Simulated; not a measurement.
Program: an electronic-structure code.

The input (input.yaml):

```yaml
accuracy: low
crystal:
  lattice:
    - [7.958114, 0.0, 0.0]
    - [0.0, 7.958114, 0.0]
    - [0.0, 0.0, 7.958114]
  atoms:
    - { symbol: C, position: [0.25970093, 0.75293729, 0.40046066] }
    - { symbol: H, position: [0.31147246, 0.6457459, 0.46377124] }
    - { symbol: H, position: [0.36731518, 0.81650052, 0.34302153] }
    - { symbol: H, position: [0.20748765, 0.84653688, 0.48110717] }
    - { symbol: H, position: [0.16306199, 0.67836156, 0.31198511] }
    - { symbol: C, position: [0.39954707, 0.1027523, 0.84937766] }
    - { symbol: H, position: [0.54226759, 0.08739374, 0.83832022] }
    - { symbol: H, position: [0.36915911, -0.00063974, 0.75709429] }
    - { symbol: H, position: [0.31911366, 0.21095269, 0.82109252] }
    - { symbol: H, position: [0.34108429, 0.03929371, 0.95016945] }
    - { symbol: C, position: [0.96647759, 0.43556574, 1.01754883] }
    - { symbol: H, position: [0.95785004, 0.50630053, 0.91391022] }
    - { symbol: H, position: [1.00364657, 0.31688116, 0.96404138] }
    - { symbol: H, position: [0.83569869, 0.42630759, 1.11358319] }
    - { symbol: H, position: [1.07952238, 0.47601614, 1.08050723] }
    - { symbol: C, position: [0.66758414, -0.11616349, 0.32704806] }
    - { symbol: H, position: [0.63538392, -0.18819331, 0.43365936] }
    - { symbol: H, position: [0.62919763, -0.17635116, 0.20602432] }
    - { symbol: H, position: [0.79994535, -0.08980772, 0.30859765] }
    - { symbol: H, position: [0.58640047, -0.00639589, 0.33533094] }
    - { symbol: C, position: [0.46234927, 0.53724033, 0.85743306] }
    - { symbol: H, position: [0.473086, 0.64295613, 0.76157687] }
    - { symbol: H, position: [0.45283005, 0.39835399, 0.81034221] }
    - { symbol: H, position: [0.32796966, 0.53529566, 0.90692431] }
    - { symbol: H, position: [0.53424417, 0.5166082, 0.98474413] }
    - { symbol: C, position: [0.69933174, 0.49147475, 0.30917053] }
    - { symbol: H, position: [0.64167088, 0.57105699, 0.21110441] }
    - { symbol: H, position: [0.73779073, 0.38049743, 0.26085023] }
    - { symbol: H, position: [0.61281591, 0.50290943, 0.40893704] }
    - { symbol: H, position: [0.81720742, 0.57283669, 0.33150729] }
    - { symbol: C, position: [0.87204105, 1.00387422, 0.92417513] }
    - { symbol: H, position: [0.77278084, 0.9121071, 0.91047031] }
    - { symbol: H, position: [0.8787409, 1.09461058, 0.81634553] }
    - { symbol: H, position: [0.98707402, 0.93724218, 0.95409904] }
    - { symbol: H, position: [0.8332236, 1.08875616, 1.01630196] }
    - { symbol: C, position: [1.04311933, 0.40273716, 0.57963535] }
    - { symbol: H, position: [1.04535369, 0.27579477, 0.5188695] }
    - { symbol: H, position: [0.92087776, 0.40973868, 0.61924279] }
    - { symbol: H, position: [1.0579754, 0.51229297, 0.48504107] }
    - { symbol: H, position: [1.10167112, 0.37920042, 0.7092541] }
basis:
  ecutwfc: 420.0
kpoints:
  mp_grid: { grid: [1, 1, 1] }
hamiltonian:
  xc: pbesol
scf:
  occupations: { method: fermi_dirac, width: 0.05 }
  lower_state_search: "off"
  max_iter: 75
md:
  timestep: 0.75
  n_steps: 25
  ensemble: nvt_nose_hoover
  temperature: 1000.0
  initial_velocities: maxwell_boltzmann
  seed: 556553
  nose_hoover: { tau: 100.0, chain_length: 3 }
  masses: [{ species: C, mass: 0.0 }]
```

Launched with:

```bash
$ dft run input.yaml --threads 1 --pin off --max-ram 3072MiB --backend cpu --events-out ev --progress --plain --runs-dir out
```

Problem. What happens when this is run?

Solution. The program refused the input.

```
Error: invalid value for `md.masses[].mass`: must be finite and > 0; got 0 u
```

Time and hardware: the PBEsol dynamics run behind this (40 atoms in its input) lasted 0.02 s of wall time on one thread of Intel Xeon 6975P-C (Granite Rapids). The host was shared, so the time is rough. The program was a development build.
